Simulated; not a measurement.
C24H15F5O3S2⁻, that is triphenylsulfonium pentafluorobenzenesulfonate with one electron more. The state is a doublet with charge -1. Geometry PBE-D4/def2-SVP; atoms count from 1.

```xyz
49

O     0.5729   -2.5765   -0.8388
S     0.6666   -2.6320    0.6550
O     1.9970   -3.0214    1.1949
O     0.0001   -1.4929    1.3674
C    -0.4707   -4.0627    1.0545
C    -0.0940   -5.1803    1.8142
F     1.1310   -5.3214    2.3312
C    -0.9993   -6.2300    2.0647
F    -0.6215   -7.2994    2.7878
C    -2.3079   -6.1615    1.5690
F    -3.1753   -7.1580    1.8083
C    -2.7053   -5.0474    0.8129
F    -3.9610   -4.9834    0.3367
C    -1.7898   -4.0113    0.5742
F    -2.2278   -2.9701   -0.1447
C     1.2395    5.9444    1.0011
C     1.1692    5.0879    2.1335
C     0.7792    3.7594    1.9973
C     0.4136    3.2414    0.7181
S     0.2988    1.4803    0.6046
C    -1.1751    1.2282   -0.4637
C    -1.3217   -0.0127   -1.1038
C    -2.5258   -0.2757   -1.7750
C    -3.5584    0.6754   -1.8031
C    -3.3944    1.9061   -1.1437
C    -2.2042    2.1817   -0.4539
C     1.5917    0.8136   -0.4663
C     1.7741    1.2629   -1.7938
C     2.9270    0.8725   -2.4882
C     3.8789    0.0353   -1.8813
C     3.6733   -0.4183   -0.5623
C     2.5464   -0.0137    0.1571
C     0.4897    4.1020   -0.4259
C     0.8950    5.4295   -0.2651
H     1.5658    6.9895    1.1098
H     1.4198    5.4759    3.1341
H     0.7460    3.0922    2.8740
H    -0.5273   -0.7787   -1.0684
H    -2.6542   -1.2542   -2.2619
H    -4.4994    0.4548   -2.3314
H    -4.2003    2.6570   -1.1611
H    -2.0639    3.1297    0.0874
H     0.9974    1.8616   -2.2913
H     3.0722    1.2098   -3.5274
H     4.7709   -0.2826   -2.4431
H     4.3720   -1.1290   -0.0980
H     2.3629   -0.3932    1.1714
H     0.1873    3.7310   -1.4155
H     0.9390    6.0844   -1.1514
```

Single mean-field runs in def2-SVP are fitted with def2-universal-jkfit. In the doublet geometry the species has come apart into loosely held pieces.

Problem. Estimate the Mulliken populations of the heavy atoms from the PBE0/def2-SVP orbitals of the program.

Solution. 
| atom | charge (e) | spin (α − β) |
| --- | --- | --- |
| O1 | -0.54 | 0.00 |
| S2 | 1.06 | 0.00 |
| O3 | -0.53 | 0.00 |
| O4 | -0.55 | 0.00 |
| C5 | -0.23 | 0.00 |
| C6 | 0.19 | 0.00 |
| F7 | -0.18 | 0.00 |
| C8 | 0.15 | 0.00 |
| F9 | -0.20 | 0.00 |
| C10 | 0.15 | 0.00 |
| F11 | -0.20 | 0.00 |
| C12 | 0.16 | 0.00 |
| F13 | -0.20 | 0.00 |
| C14 | 0.25 | 0.00 |
| F15 | -0.18 | 0.00 |
| C16 | -0.06 | 0.31 |
| C17 | -0.05 | -0.06 |
| C18 | 0.02 | 0.11 |
| C19 | -0.20 | 0.12 |
| S20 | 0.28 | 0.15 |
| C21 | -0.11 | 0.05 |
| C22 | 0.03 | 0.01 |
| C23 | -0.04 | 0.00 |
| C24 | -0.02 | 0.01 |
| C25 | -0.04 | 0.00 |
| C26 | -0.01 | 0.00 |
| C27 | -0.17 | 0.08 |
| C28 | 0.03 | 0.10 |
| C29 | -0.03 | -0.05 |
| C30 | -0.02 | 0.10 |
| C31 | -0.03 | -0.02 |
| C32 | 0.05 | 0.04 |
| C33 | -0.01 | 0.24 |
| C34 | -0.03 | -0.14 |
Mulliken values depend strongly on the basis.

Problem. Where does the spin sit?

Solution. Summed by element: O 0.00, S 0.15, C 0.88, F 0.00, H -0.03, of 1 unpaired in all. Largest on single atoms: C16 0.31, C33 0.24, S20 0.15.

Problem. And the Mayer bond orders between heavy atoms (over 0.3)?

Solution. O1–S2 1.53 (1.50 Å); S2–O3 1.62 (1.49 Å); S2–O4 1.54 (1.50 Å); S2–C5 0.69 (1.87 Å); C5–C6 1.44 (1.40 Å); C5–C14 1.35 (1.40 Å); C6–F7 1.11 (1.34 Å); C6–C8 1.28 (1.41 Å); C8–F9 1.09 (1.35 Å); C8–C10 1.29 (1.40 Å); C10–F11 1.09 (1.34 Å); C10–C12 1.26 (1.40 Å); C12–F13 1.10 (1.34 Å); C12–C14 1.31 (1.40 Å); C14–F15 1.10 (1.34 Å); C16–C17 1.28 (1.42 Å); C16–C34 1.35 (1.41 Å); C17–C18 1.52 (1.39 Å); C18–C19 1.26 (1.43 Å); C19–S20 1.03 (1.77 Å); C19–C33 1.22 (1.43 Å); S20–C21 0.82 (1.84 Å); S20–C27 0.91 (1.81 Å); C21–C22 1.39 (1.40 Å); C21–C26 1.41 (1.40 Å); C22–C23 1.42 (1.40 Å); C23–C24 1.38 (1.40 Å); C24–C25 1.38 (1.41 Å); C25–C26 1.40 (1.40 Å); C27–C28 1.33 (1.41 Å); C27–C32 1.36 (1.41 Å); C28–C29 1.43 (1.40 Å); C29–C30 1.39 (1.41 Å); C30–C31 1.35 (1.41 Å); C31–C32 1.45 (1.40 Å); C33–C34 1.48 (1.40 Å).
